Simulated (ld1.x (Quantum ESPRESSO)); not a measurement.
**Transferability test, TM potential for astatine (At)**

astatine, norm-conserving Troullier–Martins (Kleinman–Bylander form), made with ld1.x (Quantum ESPRESSO) 7.5 (PBE, scalar-relativistic). Core [Xe] 4f14 5d10, reference 6s2 6p3.5 (charge +1.5). Waves: 6p (bound): rc 2.30 bohr; 6d channel at -0.1 Ry: rc 2.50 bohr; 6s (bound): rc 1.50 bohr. Local part: the s channel. Core correction: Bessel-smoothed model core inside 0.70 bohr.

Energies are relative to the spin-unpolarised reference configuration 6s2 6p3.5; without spin polarisation the order of configurations can differ from experiment. The frozen-core shift is the all-electron ΔE with the core orbitals held at their reference shape minus the fully relaxed ΔE.

```csv
valence configuration,charge,ΔE all-electron (eV),error AE − PS (meV),frozen-core shift (meV)
6s2 6p5,0,-18.760,+1.6,+10
6s2 6p4,+1,-8.276,+2.5,-0.3
6s2 6p3,+2,10.427,-7.9,+9.7
6s2 6p4.5,+0.5,-14.493,+2.5,+4.2
6s2 6p1,+4,75.168,-179,+272
```

**Question.** What are ΔE and the potential's error for 6s1 6p5?

**Answer.** ΔE = 5.264 eV all-electron; the error (AE − PS) is -25 meV.

**Question.** What are ΔE and the potential's error for 6s1 6p6?

**Answer.** ΔE = -5.895 eV all-electron; the error (AE − PS) is -18 meV.

Levels in the configuration 6s2 6p1:

| level | all-electron (eV) | pseudo (eV) |
| --- | --- | --- |
| 6s | -57.874 | -58.096 |
| 6p | -42.045 | -42.203 |

A variational frozen-core shift is positive and of second order in the change. This column holds negative values, so the frozen-core run of ld1.x carries numerical noise or an error of first order here, and the column gives no more than the rough size of the effect.

Run time: the run behind this needed 2.8 s (wall time) on one thread (processor not recorded).
